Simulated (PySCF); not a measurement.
**A survey of $^{29}$Si NMR shifts**

PySCF 2.14 calculation with shieldings: GIAO PBE0/pcSseg-1 and structure optimised with GFN2-xTB; equivalent nuclei averaged, a single conformation, gas phase, relativity neglected.

Shieldings were converted by a linear fit to measured shifts: $^{29}$Si: δ = 279.94 − 0.822σ (rms 8.9 ppm, 72 shifts, 25.8 ppm with the 6 outliers that the fit left out vs TMS, solution or neat liquid). Occasional misses reach two or three times the rms, and more in compound classes unlike the fitted ones.

Question: Give the $^{29}$Si shifts of `CC(C)=C(C=O)[SiH2][SiH2]Cl`, `C=C[C@@H]1O[Si@H](F)O[SiH2]1`, `O=CO[SiH2]C([SiH3])([SiH3])S[SiH3]`, `CO[Si@@H]1C=C(F)[SiH2]O1`, `C/C([SiH3])=C(\C=O)C[SiH2]Cl`, `CC(=O)C/C=C(\Cl)[SiH2][SiH3]`, `CC(=O)O[Si@@](C)(N)[SiH3]`, `F[C@@H]1COC[Si@]12C=CCC2`, `C=CCN1C[SiH2][Si@@H](P)C1`.

Answer: 
| compound | environment | δ (ppm) |
| --- | --- | --- |
| [CH3:1][C:2]([CH3:3])=[C:4]([CH:5]=[O:6])[SiH2:7][SiH2:8][Cl:9] | Si8: silicon bonded to Cl, Si, 2 H | -31.3 |
| [CH3:1][C:2]([CH3:3])=[C:4]([CH:5]=[O:6])[SiH2:7][SiH2:8][Cl:9] | Si7: silicon bonded to C, Si, 2 H | -81.5 |
| [CH2:1]=[CH:2][C@@H:3]1[O:4][Si@H:5]([F:6])[O:7][SiH2:8]1 | Si8: silicon bonded to C, O, 2 H, in a 5-membered ring | -17.3 |
| [CH2:1]=[CH:2][C@@H:3]1[O:4][Si@H:5]([F:6])[O:7][SiH2:8]1 | Si5: silicon bonded to F, 2 O, H, in a 5-membered ring | -41.9 |
| [O:1]=[CH:2][O:3][SiH2:4][C:5]([SiH3:6])([SiH3:7])[S:8][SiH3:9] | Si4: silicon bonded to C, O, 2 H | -31.7 |
| [O:1]=[CH:2][O:3][SiH2:4][C:5]([SiH3:6])([SiH3:7])[S:8][SiH3:9] | Si6/7: silicon bonded to C, 3 H (×2) | -55.5 |
| [O:1]=[CH:2][O:3][SiH2:4][C:5]([SiH3:6])([SiH3:7])[S:8][SiH3:9] | Si9: silicon bonded to S, 3 H | -59.4 |
| [CH3:1][O:2][Si@@H:3]1[CH:4]=[C:5]([F:6])[SiH2:7][O:8]1 | Si3: silicon bonded to C, 2 O, H, in a 5-membered ring | -26.4 |
| [CH3:1][O:2][Si@@H:3]1[CH:4]=[C:5]([F:6])[SiH2:7][O:8]1 | Si7: silicon bonded to C, O, 2 H, in a 5-membered ring | -32.9 |
| [CH3:1]/[C:2]([SiH3:3])=[C:4](\[CH:5]=[O:6])[CH2:7][SiH2:8][Cl:9] | Si8: silicon bonded to C, Cl, 2 H | -26.4 |
| [CH3:1]/[C:2]([SiH3:3])=[C:4](\[CH:5]=[O:6])[CH2:7][SiH2:8][Cl:9] | Si3: silicon bonded to C, 3 H | -63.7 |
| [CH3:1][C:2](=[O:3])[CH2:4]/[CH:5]=[C:6](\[Cl:7])[SiH2:8][SiH3:9] | Si8: silicon bonded to C, Si, 2 H | -61.1 |
| [CH3:1][C:2](=[O:3])[CH2:4]/[CH:5]=[C:6](\[Cl:7])[SiH2:8][SiH3:9] | Si9: silicon bonded to Si, 3 H | -102.8 |
| [CH3:1][C:2](=[O:3])[O:4][Si@@:5]([CH3:6])([NH2:7])[SiH3:8] | Si5: silicon bonded to C, N, O, Si | 0.7 |
| [CH3:1][C:2](=[O:3])[O:4][Si@@:5]([CH3:6])([NH2:7])[SiH3:8] | Si8: silicon bonded to Si, 3 H | -104.1 |
| F[C@@H]1COC[Si@]12C=CCC2 | silicon bonded to 4 C, in a 5-membered ring | 14.3 |
| [CH2:1]=[CH:2][CH2:3][N:4]1[CH2:5][SiH2:6][Si@@H:7]([PH2:8])[CH2:9]1 | Si7: silicon bonded to C, P, Si, H, in a 5-membered ring | -44.8 |
| [CH2:1]=[CH:2][CH2:3][N:4]1[CH2:5][SiH2:6][Si@@H:7]([PH2:8])[CH2:9]1 | Si6: silicon bonded to C, Si, 2 H, in a 5-membered ring | -61.9 |

Time and hardware: 9 timed runs behind this (PBE0/pcSseg-1 NMR shielding; inputs of 15 to 23 atoms) took 31 s to 2 min of wall time each (median 61 s), on one thread of Arm Neoverse N1 or Arm Neoverse V1. The hosts were shared with other jobs.
